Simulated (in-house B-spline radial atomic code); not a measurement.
The outermost shell (largest non-relativistic mean radius) with and without relativity; Dirac values are averaged over j. Computed with a B-spline radial code for spherical atoms: non-relativistic Hartree-Fock and Dirac-Hartree-Fock, averages of the configuration (point nuclei without relativity, finite nuclei with it).

```csv
ion,configuration,outermost shell,radius non-relativistic (bohr),radius Dirac (bohr),radius change (%),level non-relativistic (eV),level Dirac (eV),spin-orbit splitting (eV)
V2+,[Ar] 3d3,3d,1.2906,1.2968,0.48548,-28.990,-28.803,0.0617
Ru2+,[Kr] 4d6,4d,1.4997,1.5136,0.92705,-30.681,-30.216,0.37471
Ba2+,[Kr] 4d10 5s2 5p6,5p,1.9262,1.9028,-1.2135,-35.971,-36.227,2.303
Tb2+,[Xe] 4f9,5p,1.6264,1.5766,-3.0638,-43.033,-44.609,4.6777
Tm2+,[Xe] 4f13,5p,1.5363,1.4779,-3.7994,-45.544,-47.742,6.0758
Ta2+,[Xe] 4f14 5d3,5d,1.9326,1.9787,2.3848,-23.882,-22.975,0.56005
Au2+,[Xe] 4f14 5d9,5d,1.4588,1.4813,1.5371,-34.728,-33.502,1.8106
Cf2+,[Rn] 5f10,6p,1.7737,1.6361,-7.7598,-40.564,-45.819,14.44
Es2+,[Rn] 5f11,6p,1.7511,1.6098,-8.0697,-41.071,-46.686,15.402
```

Time and hardware: 18 timed runs behind this took 0.05 to 3.3 s of wall time each (median 0.72 s), on one thread (processor not recorded).
